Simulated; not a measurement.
Pulling on the Al1–H2 bond in AlH5O2 (SMILES O.[OH][AlH2]) (multiplicity 1 held, fragments rigid). Energies count from the point at 1.584 Å.
Geometry at that point (charge 0, multiplicity 1):
```xyz
8

Al     0.637    -0.338    -0.217
H      1.182    -1.614     0.547
H      1.637     0.673    -0.925
O     -0.979    -0.432    -0.868
H     -1.406    -1.254    -1.109
O     -0.127     0.916     1.163
H     -1.043     0.901     0.829
H      0.197     1.824     1.117
```

R- and RO- levels are restricted; in cc, def2 and unpolarised 6-31G sets they are followed outwards from rest. Unrestricted levels (U-) break spin symmetry where that is lower. Active spaces are followed from a long bond inwards. Curves can end on different states.

Frozen-core correlation.

Run with Gaussian orbitals. Each number belongs to the level named beside it.

Energies in kcal/mol.

```
R (Å)  R-HF/cc-pV(D+d)Z  U-SCS-MP2/cc-pV(D+d)Z  U-CCSD/cc-pV(D+d)Z  SC-NEVPT2 on CASSCF(2,2)/cc-pV(D+d)Z  FIC-MRCISD+Q on CASSCF(2,2)/cc-pV(D+d)Z
-----  ----------------  ---------------------  ------------------  ------------------------------------  ---------------------------------------
1.267              25.0                   24.7                24.6                                  25.1                                     24.6
1.426               5.0                    4.9                 4.9                                   5.4                                      4.9
1.584               0.0                    0.0                 0.0                                   0.0                                      0.0
1.742               3.3                    3.2                 3.1                                   2.4                                      3.0
1.901              10.9                   10.6                10.3                                   8.9                                     10.2
2.138              26.1                   25.3                24.4                                  22.0                                     24.0
2.376              42.5                   40.8                39.0                                  35.6                                     38.3
2.772              68.4                   70.7                60.7                                  55.4                                     58.9
3.168              90.6                   82.0                76.4                                  69.5                                     73.5
3.643             112.5                   86.8                86.0                                  79.2                                     83.4
4.277             134.8                   88.5                89.1                                  84.0                                     88.3
5.068             153.9                   88.9                89.6                                  85.3                                     89.6
```

Doubts at one or more of the structures used: a restricted determinant that unrestricted orbitals would lower (R-HF/cc-pV(D+d)Z); a spin-contaminated determinant (U-SCS-MP2/cc-pV(D+d)Z, U-CCSD/cc-pV(D+d)Z); T1 above 0.05 (U-CCSD/cc-pV(D+d)Z).
